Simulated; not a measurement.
Results of a calculation; reference values are marked as such.
Task: Ionisation of Cf, [Rn] 5f10 7s2, to Cf+, [Rn] 5f10 7s1, under several functionals. Dirac Kohn-Sham, spin-unpolarised, spherical densities, point nucleus; open shells fill j = l - 1/2 first; a radial shooting solver on a logarithmic mesh with Libxc functionals. The NIST Atomic Spectra Database gives 6.282 eV (measured). Rank these functionals by the error of their Delta-SCF ionisation energy: OLYP; exchange-only LDA; Wu-Cohen GGA; AM05; SOGGA; LDA (Slater exchange, Perdew-Wang correlation); exchange-only PBE; B86b exchange with PBE correlation.

Result: From best to worst: OLYP 6.209 eV (-0.073); SOGGA 6.508 eV (+0.226); exchange-only PBE 6.045 eV (-0.237); AM05 6.570 eV (+0.288); exchange-only LDA 5.963 eV (-0.318); Wu-Cohen GGA 6.610 eV (+0.328); B86b exchange with PBE correlation 6.633 eV (+0.351); LDA (Slater exchange, Perdew-Wang correlation) 6.865 eV (+0.583). Spin polarisation and multiplet splitting are left out, so open shells lie too high by an amount that depends on their filling.

Beside tabulated values, note that spin-unpolarised runs miss the spin-polarisation part of the exchange energy of open shells.

Time and hardware: 16 timed runs behind this needed 0.23 to 0.26 s of wall time each (median 0.24 s), on one thread (processor not recorded).
